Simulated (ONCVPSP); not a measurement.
## Pseudopotential generation for zinc: ONCV, PBE, scalar-relativistic.

* Element: Zn (Z = 30)
* Generator: ONCVPSP 4.0.1
* Type: optimised norm-conserving Vanderbilt (ONCV)
* Functional: PBE
* Relativity: scalar-relativistic
* Frozen core: [Ne]
* Valence charge: 20
* Reference configuration: 3s2 3p6 3d10 4s1 4p1
* Partial waves: 3s+4s: rc 1.10 bohr, ncon 3, nbas 8, qcut 10.6 1/bohr, 2 projectors; 3p+4p: rc 1.25 bohr, ncon 4, nbas 8, qcut 9.4 1/bohr, 2 projectors; 3d: rc 1.35 bohr, ncon 4, nbas 8, qcut 10.3 1/bohr, 3 projectors, debl 0.5 Ha
* Local potential: polynomial inside 1.00 bohr (lpopt 5, dvloc0 0 Ha)
* Core correction: Teter function, fcfact 5.25, rcfact 1

All-electron outer shells of the reference configuration (PBE, scalar-relativistic, ld1.x):

```json
{"shell": "2s", "level (eV)": "-1160.46", "outermost node (bohr)": "0.07", "outermost maximum (bohr)": "0.19"}
{"shell": "2p", "level (eV)": "-1006.17", "outermost node (bohr)": "–", "outermost maximum (bohr)": "0.15"}
{"shell": "3s", "level (eV)": "-131.48", "outermost node (bohr)": "0.28", "outermost maximum (bohr)": "0.59"}
{"shell": "3p", "level (eV)": "-85.65", "outermost node (bohr)": "0.25", "outermost maximum (bohr)": "0.59"}
{"shell": "3d", "level (eV)": "-12.34", "outermost node (bohr)": "–", "outermost maximum (bohr)": "0.57"}
{"shell": "4s", "level (eV)": "-7.40", "outermost node (bohr)": "0.85", "outermost maximum (bohr)": "2.04"}
{"shell": "4p", "level (eV)": "-2.10", "outermost node (bohr)": "0.92", "outermost maximum (bohr)": "2.89"}
```

Estimate the cutoffs (Ha) at which the residual kinetic energy of the hardest occupied pseudo-wave falls to 1 and 0.1 mHa per electron.

48 Ha and 68 Ha.

Does the potential have ghost states?

No bound ghost flagged; GHOST(+) flagged for d at 214.9 eV.

Which valence shell sets the plane-wave cutoff?

3d: 48 Ha for 1 mHa per electron, against 39 Ha for 3p.

Its largest configuration-test error is +3.6 meV (3s2 3p6 3d10 4s0 4p0). 1 of 4 tests not solved or not reliable.

Time and hardware: the ONCVPSP run behind this took 12 s on one thread (processor not recorded).
